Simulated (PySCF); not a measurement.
H$_{3}$ClO$_{2}$SSi (SMILES O[Si](O)(S)Cl), singlet, at a GFN2-xTB geometry; CASSCF(8,9)/STO-3G (PySCF).

A correct input:

PySCF was given this input:
```python
from pyscf import gto, scf, mcscf
import numpy

mol = gto.Mole()
mol.atom = '''
    O     0.057108   -0.810598   -1.633328
    Si    0.030396   -0.333457   -0.094607
    O     0.345918   -1.621440    0.831528
    S     1.575415    1.128824    0.161406
    Cl   -1.786102    0.433674    0.355383
    H    -0.125110   -1.715120   -1.877926
    H     0.485580   -1.547790    1.771924
    H     1.146875    1.953966   -0.779102
'''
mol.basis = 'sto-3g'
mol.charge = 0
mol.spin = 0
mol.verbose = 4
mol.build()

mf = scf.RHF(mol)
mf.kernel()
mc = mcscf.CASSCF(mf, 9, 8)
mc.fix_spin_(ss=0.0)
mc.kernel()
occ = numpy.linalg.eigvalsh(mc.fcisolver.make_rdm1(mc.ci, mc.ncas, mc.nelecas))[::-1]
ss = mc.fcisolver.spin_square(mc.ci, mc.ncas, mc.nelecas)[0]
print('natural occupations', occ.round(4), ' <S^2>', round(ss, 4))
```

It converges to -1282.96134 Eh.

Edit:
```diff
 mf.kernel()
-mc = mcscf.CASSCF(mf, 9, 8)
+mc = mcscf.CASSCF(mf, 9, 9)
 mc.fix_spin_(ss=0.0)
```

Q: Predict the outcome of the edited job.

A: The active electrons leave an odd number for the core. The run stops with an error: `AssertionError`.

Edit:
```diff
 mc.fix_spin_(ss=0.0)
+mc.max_cycle_macro = 1
 mc.kernel()
```

Q: What happens when this is run?

A: max_cycle_macro is too small. The run doesn't converge: `1-step CASSCF not converged,   1 macro ( 21 JK   4 micro) steps`.
